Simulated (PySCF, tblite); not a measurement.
Parent: `[CH3:1][N:2]([CH3:3])[P:4]1[CH:5]=[CH:6]1` with C1–N2–P4–C5 -91°, C4H8NP.

The geometries are computed with GFN2-xTB (gas phase). One conformer each, not checked by frequencies here.

| coordinate of the parent | value |
| --- | --- |
| C1–N2 | 1.448 Å |
| N2–C3 | 1.448 Å |
| N2–P4 | 1.748 Å |
| P4–C5 | 1.833 Å |
| C5=C6 | 1.308 Å |
| P4–C6 | 1.834 Å |
| C1–N2–C3 | 112.3° |
| C1–N2–P4 | 115.9° |
| C3–N2–P4 | 115.9° |
| N2–P4–C5 | 99.0° |
| N2–P4–C6 | 99.0° |
| C5–P4–C6 | 41.8° |
| P4–C5–C6 | 69.1° |
| P4–C6–C5 | 69.1° |

**Question.** How does the shared frame change in `[CH3:1][N:2]([CH3:3])[P+:4]1([CH3:5])[CH:6]=[CH:7]1` (charge +1) with C1–N2–P4–C5 164°, [C5H11NP]+? Atoms pair as C1 = C1, N2 = N2, C3 = C3, P4 = P4, C5 = C7, C6 = C6 (parent first).

**Answer.** 
```json
{"parent": "C1–N2", "relative": "C1–N2", "value in the relative": "1.455 Å", "change": "+0.007"}
{"parent": "N2–C3", "relative": "N2–C3", "value in the relative": "1.459 Å", "change": "+0.011"}
{"parent": "N2–P4", "relative": "N2–P4", "value in the relative": "1.654 Å", "change": "-0.094"}
{"parent": "P4–C5", "relative": "P4–C7", "value in the relative": "1.774 Å", "change": "-0.059"}
{"parent": "C5=C6", "relative": "C7=C6", "value in the relative": "1.344 Å", "change": "+0.036"}
{"parent": "P4–C6", "relative": "P4–C6", "value in the relative": "1.792 Å", "change": "-0.042"}
{"parent": "C1–N2–C3", "relative": "C1–N2–C3", "value in the relative": "114.0°", "change": "+1.7"}
{"parent": "C1–N2–P4", "relative": "C1–N2–P4", "value in the relative": "118.9°", "change": "+3.0"}
{"parent": "C3–N2–P4", "relative": "C3–N2–P4", "value in the relative": "120.3°", "change": "+4.4"}
{"parent": "N2–P4–C5", "relative": "N2–P4–C7", "value in the relative": "116.7°", "change": "+17.7"}
{"parent": "N2–P4–C6", "relative": "N2–P4–C6", "value in the relative": "125.2°", "change": "+26.2"}
{"parent": "C5–P4–C6", "relative": "C7–P4–C6", "value in the relative": "44.3°", "change": "+2.5"}
{"parent": "P4–C5–C6", "relative": "P4–C7–C6", "value in the relative": "68.6°", "change": "-0.5"}
{"parent": "P4–C6–C5", "relative": "P4–C6–C7", "value in the relative": "67.1°", "change": "-2.0"}
```

Of the parent's bonds, N2–P4 changes most (-0.094 Å). Bonds of the relative outside the shared frame: P4–C5 1.810 Å. Point group Cs → C1.

**Question.** How does the shared frame change in `[CH3:1][CH:2]=[P:3]1([N:4]([CH3:5])[CH3:6])[CH:7]=[CH:8]1` with C2–P3–N4–C5 150°, C6H12NP? Atoms pair as C1 = C5, N2 = N4, C3 = C6, P4 = P3, C5 = C7, C6 = C8 (parent first).

**Answer.** 
| parent | relative | value in the relative | change |
| --- | --- | --- | --- |
| C1–N2 | C5–N4 | 1.444 Å | -0.004 |
| N2–C3 | N4–C6 | 1.445 Å | -0.003 |
| N2–P4 | N4–P3 | 1.675 Å | -0.073 |
| P4–C5 | P3–C7 | 1.827 Å | -0.006 |
| C5=C6 | C7=C8 | 1.349 Å | +0.041 |
| P4–C6 | P3–C8 | 1.802 Å | -0.032 |
| C1–N2–C3 | C5–N4–C6 | 114.4° | +2.1 |
| C1–N2–P4 | C5–N4–P3 | 121.0° | +5.1 |
| C3–N2–P4 | C6–N4–P3 | 120.8° | +4.9 |
| N2–P4–C5 | N4–P3–C7 | 107.0° | +8.0 |
| N2–P4–C6 | N4–P3–C8 | 109.9° | +10.9 |
| C5–P4–C6 | C7–P3–C8 | 43.6° | +1.8 |
| P4–C5–C6 | P3–C7–C8 | 67.2° | -1.9 |
| P4–C6–C5 | P3–C8–C7 | 69.2° | +0.1 |

Of the parent's bonds, N2–P4 changes most (-0.073 Å). Bonds of the relative outside the shared frame: C1–C2 1.509, C2=P3 1.719 Å. Point group Cs → C1.

Timing: of two of the runs behind this (inputs of 18 to 20 atoms), the shorter took 30 s of wall time and the longer 98 s, on one thread (processor not recorded).
